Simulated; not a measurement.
Program: an electronic-structure code. Geometries: PBE0-D4/def2-TZVP. ΔE: electronic, gas phase. CCSD(T)/CBS is the MP2 limit (def2-TZVPP, def2-QZVPP) plus CCSD(T) − MP2 in def2-TZVPP, frozen cores. DFT in def2-TZVPP. For Br, Ga outer-core shells are correlated without core-valence functions, which leaves a few kJ/mol of doubt a bond. Scalar relativity is left out up to krypton. One conformer a species, not always the lowest.

Reaction (redistribution): `[CH3][Al]([SH])[Br]` + `O=[C](S)[GaH2]` → `[SH][Al]([SH])[Br]` + `C[C](=O)[GaH2]`

```tsv
level	ΔE (kJ/mol)
PBE0-D4	-79.5
r2SCANh-D4	-79.5
B2PLYP	-79.4
BLYP	-68.5
r2SCAN0	-82.8
CCSD/def2-TZVPP	-88.1
CCSD(T)/def2-TZVPP	-84.3
HF/CBS(def2)	-96.5
```

**Question.** What does CCSD(T)/CBS give? (An estimate is asked.)

**Answer.** Computed: -84.9 kJ/mol. The listed levels differ from it by 5.4, 5.4, 5.5, 16.4, 2.1, -3.2, 0.6, -11.6 kJ/mol.

Largest T1 diagnostic among the species: 0.017.

From r2SCAN to r2SCAN0 (25 % exact exchange), in def2-TZVPP and without D4, ΔE moves by −5.7 kJ/mol. At CCSD(T), def2-SVP lies −8.0 kJ/mol from the extrapolated value and def2-TZVPP +0.6 kJ/mol.

CCSD(T)/CBS has its own doubt, a few kJ/mol and more with outer-core shells, so smaller differences from it don't rank the levels.

Wall times of runs on species here (6 to 9 atoms): PBE0-D4/def2-TZVPP single point (4 runs), 1.5 to 4.6 s each; PBE0-D4/def2-TZVP vibrational analysis (4 runs), 40 s to 2.6 min each. They ran on 2 to 4 threads of Arm Neoverse V2 (where recorded). Some hosts were shared with other jobs. The program was a development build.
